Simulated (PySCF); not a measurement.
**How the method changes the constants of CmMg**

State: nonet, about 7.0 electrons in the 5f shell (Mulliken). Set-up: Cm ANO-RCC-VDZP, Mg ANO-RCC-VDZP; spin-free X2C with a Gaussian nucleus (PySCF 2.14). De refers to Cm (5f7 6d1 7s2) + Mg in their high-spin ground configurations, without counterpoise correction. The functionals are run spin-unrestricted. A positive dipole means Cm(−)Mg(+). Levels whose curve was spin-contaminated or gave no clean fit are not listed.

```
       Level  Re (Å)  ωe (cm⁻¹)  De (eV)  μ (D)  CPU s a point (SCF and correlation, without the integrals)
    ROHF-MP2   3.791       61.6      n/a    n/a                                                         3.1
ROHF-SCS-MP2   4.017       47.6      n/a    n/a                                                         n/a
         PBE   3.388        126    0.393  -1.19                                                          10
      revPBE   3.490        108    0.271  -1.15                                                         4.8
      r²SCAN   3.541        106    0.268  -0.74                                                         4.2
        PBE0   3.556       96.9    0.238  -0.64                                                         9.6
      B2PLYP   3.755       63.5    0.108  -0.19                                                         4.7
```

The bond length runs from 3.388 Å (PBE) to 4.017 Å (ROHF-SCS-MP2). De spans 0.11 eV (B2PLYP, double hybrid) to 0.39 eV (PBE, GGA).

Correlated steps freeze 35 core orbitals. The bond is weak. Basis-set superposition, not corrected here, can be much of De in a small basis, most of all at correlated wavefunction levels. Functionals without a dispersion term scatter widely for such bonds, and LDA overbinds them. Spin–orbit coupling is left out, which matters for elements this heavy, above all for dissociation energies. Counting both spins, an empty level lies below a filled one in some of these solutions, because spin and occupation are held. B2PLYP dipoles, levels and charges come from its SCF part alone. The state is the lowest single determinant that the PBE0 search found; with open d or f shells the true ground state can be another one.

The whole job (state search and all levels along the bond) took about 22 min on 2 threads of Intel Xeon Platinum 8488C (shared host), peak memory 3.8 GiB.
